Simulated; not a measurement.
Mn3+, 22 electrons, occupied as [Ne] 3s1 3p6 3d4 4s1 (not the ground configuration).

Calculated with a radial shooting solver on a logarithmic mesh with Libxc functionals: non-relativistic Kohn-Sham, r2SCAN, spin-polarised, spherical densities, point nucleus; open shells are filled with parallel spins first; meta-GGA in the generalised Kohn-Sham scheme.

Energy parts (eV):
part                      energy
total                 -31171.165
kinetic                31148.503
electron-nucleus      -73089.350
Hartree                12143.849
exchange-correlation   -1374.166

Orbitals (lengths in bohr, moments of r in powers of bohr; <r^-3> diverges for s and p1/2; r(90%) holds 90 % of the orbital's charge):
orbital,occ.,eigenvalue (eV),r(90%),<r^-3>,<r^4>
1s up,1,-6447.248,0.110,-,0.00006619
1s down,1,-6446.618,0.110,-,0.00006619
2s up,1,-791.5678,0.437,-,0.01544
2s down,1,-788.1782,0.435,-,0.01520
2p up,3,-684.0693,0.407,404.4,0.01172
2p down,3,-681.2738,0.405,406.3,0.01150
3s up,1,-135.7305,1.24,-,1.023
3s down,0,-126.2911,1.26,-,1.086
3p up,3,-103.9510,1.32,53.30,1.313
3p down,3,-94.7319,1.35,51.20,1.412
3d up,4,-52.6973,1.58,5.378,2.737
3d down,0,-43.8352,1.65,5.172,3.298
4s up,1,-34.0166,3.22,-,46.10

The highest occupied level is 4s up at -34.017 eV. The configuration is held as typed, so some empty levels lie below it. The density falls to 0.001 e/bohr^3 at r = 3.40 bohr. Virial ratio -V/T = 2.00073.

The run behind this took 0.12 s (wall time) on one thread (processor not recorded).
